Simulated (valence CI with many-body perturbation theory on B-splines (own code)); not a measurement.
**Level structure of Lr⁵³⁺**

Calculated by valence CI with perturbative core correlation (CI+MBPT): four valence electrons over a frozen Dirac-Fock core [Kr] 4d10, radial functions for each j: 7 s, 7 p, 7 d, 7 f, 4 g, 2 h, with the one-electron correlation potential Σ1, the two-electron term Σ2, the three-electron term Σ3, Breit, model QED; selected CI, second order for the rest, scaled by the run's own slope (own B-spline code, finite nucleus).

No measured spectrum was set against this ion. As an estimate, large intervals hold to a few tenths of a per cent, small ones and those within an open d or f shell to about a per cent. The list stops below the first excitations out of the core.

Levels 1 to 45 of 107, with energies above the lowest level, (4f5/2^4) J=4. "Leading %" is the weight of the configuration and term that name the level; weights of strongly mixed levels are sums over their largest components and can fall short. In the jj column 3d3/2^4 stands for four electrons in 3d with j = 3/2. Lifetimes count E1, E2, E3, M1 and M2 decay at the calculated energies, and are blank where another channel may lead or the interval is too uncertain; long ones can be off by a factor of two.

```csv
No.,Configuration,Term,J,E (cm⁻¹),Leading %,Lifetime,Second component,Leading jj
1,4f4,3H,4,0,40,,37 % 4f4 5I,4f5/2^4 (96 %)
2,4f4,3F,2,52547,38,25.9 s,17 % 4f4 3D,4f5/2^4 (99 %)
3,4f4,3P,0,166660,59,121 ms,28 % 4f4 5D,4f5/2^4 (97 %)
4,4f4,5I,5,187210,67,4.31 μs,27 % 4f4 3H,4f5/2^3 4f7/2 (97 %)
5,4f4,5I,4,217660,36,5.40 μs,19 % 4f4 3G,4f5/2^3 4f7/2 (95 %)
6,4f4,5F,1,230350,58,9.18 μs,35 % 4f4 3D,4f5/2^3 4f7/2 (99 %)
7,4f4,3K,6,234540,43,482 μs,28 % 4f4 5I,4f5/2^3 4f7/2 (93 %)
8,4f4,3L,7,242480,37,144 ms,34 % 4f4 3K,4f5/2^3 4f7/2 (96 %)
9,4f4,3G,3,244890,46,13.1 μs,22 % 4f4 5F,4f5/2^3 4f7/2 (99 %)
10,4f4,3M,8,247710,34,907 ms,27 % 4f4 1L,4f5/2^3 4f7/2 (98 %)
11,4f4,5G,2,248540,39,9.90 μs,16 % 4f4 3D,4f5/2^3 4f7/2 (99 %)
12,4f4,5G,3,255520,37,4.21 μs,32 % 4f4 3F,4f5/2^3 4f7/2 (99 %)
13,4f4,3P,2,268120,30,26.7 μs,20 % 4f4 5S,4f5/2^3 4f7/2 (96 %)
14,4f4,3I,5,288380,24,48.6 μs,24 % 4f4 3G,4f5/2^3 4f7/2 (96 %)
15,4f4,3F,4,319940,28,72.3 μs,24 % 4f4 1G,4f5/2^3 4f7/2 (95 %)
16,4f4,5D,1,343980,59,6.48 μs,41 % 4f4 3P,4f5/2^3 4f7/2 (98 %)
17,4f4,5G,4,366520,21,35.8 μs,20 % 4f4 3G,4f5/2^3 4f7/2 (86 %)
18,4f4,3H,6,370710,30,205 μs,23 % 4f4 1I,4f5/2^3 4f7/2 (94 %)
19,4f4,3G,5,395090,26,49.4 μs,23 % 4f4 3H,4f5/2^3 4f7/2 (82 %)
20,4f4,3F,3,397590,26,75.0 μs,22 % 4f4 5D,4f5/2^3 4f7/2 (87 %)
21,4f4,5D,2,397760,35,35.7 μs,16 % 4f4 3F,4f5/2^3 4f7/2 (84 %)
22,4f4,5I,6,404030,60,2.32 μs,26 % 4f4 3K,4f5/2^2 4f7/2^2 (95 %)
23,4f4,5I,7,430060,48,4.41 μs,33 % 4f4 3L,4f5/2^2 4f7/2^2 (94 %)
24,4f4,3M,8,441890,39,4.94 μs,32 % 4f4 3K,4f5/2^2 4f7/2^2 (96 %)
25,4f4,3H,4,448690,26,2.26 μs,21 % 4f4 5F,4f5/2^2 4f7/2^2 (97 %)
26,4f4,3G,5,451880,19,3.04 μs,19 % 4f4 5I,4f5/2^2 4f7/2^2 (94 %)
27,4f4,5F,2,457230,58,2.81 μs,32 % 4f4 1D,4f5/2^2 4f7/2^2 (98 %)
28,4f4,3G,3,460730,44,3.07 μs,27 % 4f4 5F,4f5/2^2 4f7/2^2 (99 %)
29,4f4,3P,1,470940,62,,26 % 4f4 5F,4f5/2^2 4f7/2^2 (98 %)
30,4f4,5S,2,474250,41,3.45 μs,22 % 4f4 1D,4f5/2^2 4f7/2^2 (94 %)
31,4f4,3M,9,476110,73,6.63 μs,27 % 4f4 3L,4f5/2^2 4f7/2^2 (100 %)
32,4f4,3L,8,480780,60,13.3 μs,34 % 4f4 1L,4f5/2^2 4f7/2^2 (98 %)
33,4f4,3F,4,484520,43,4.82 μs,19 % 4f4 5F,4f5/2^2 4f7/2^2 (97 %)
34,4f4,3P,0,491320,90,11.8 μs,9 % 4f4 5D,4f5/2^2 4f7/2^2 (99 %)
35,4f4,3H,5,493300,39,,25 % 4f4 3I,4f5/2^2 4f7/2^2 (94 %)
36,4f4,3I,6,494620,48,7.68 μs,31 % 4f4 3H,4f5/2^2 4f7/2^2 (97 %)
37,4f4,3F,2,495350,38,2.99 μs,29 % 4f4 5G,4f5/2^2 4f7/2^2 (98 %)
38,4f4,5G,4,503100,31,3.08 μs,18 % 4f4 1G,4f5/2^2 4f7/2^2 (87 %)
39,4f4,3D,3,505420,38,6.84 μs,37 % 4f4 3F,4f5/2^2 4f7/2^2 (93 %)
40,4f4,3I,7,505790,38,,32 % 4f4 1K,4f5/2^2 4f7/2^2 (97 %)
41,4f4,1I,6,513110,33,8.98 μs,30 % 4f4 3H,4f5/2^2 4f7/2^2 (93 %)
42,4f4,1N,10,524540,56,1.11 ms,44 % 4f4 3M,4f5/2^2 4f7/2^2 (97 %)
43,4f4,3H,4,535130,39,5.18 μs,28 % 4f4 3F,4f5/2^2 4f7/2^2 (99 %)
44,4f4,3I,5,542110,26,,26 % 4f4 3H,4f5/2^2 4f7/2^2 (88 %)
45,4f4,3K,6,542650,40,6.18 μs,30 % 4f4 5G,4f5/2^2 4f7/2^2 (95 %)
```

Where two levels of one J and parity lie close, their mixing, g and order are uncertain.

The ionisation energy to 4f3 4I°_9/2 of the next ion comes out as 3035.3 eV (NIST: 2960 ± 150 eV (theoretical)). All 107 levels together are meant to be complete up to 2383500 cm⁻¹.

Time and hardware: the run behind this took 2.4 min on one thread of Intel Xeon at 2.3 GHz. The host was shared with other jobs, which can slow a run.
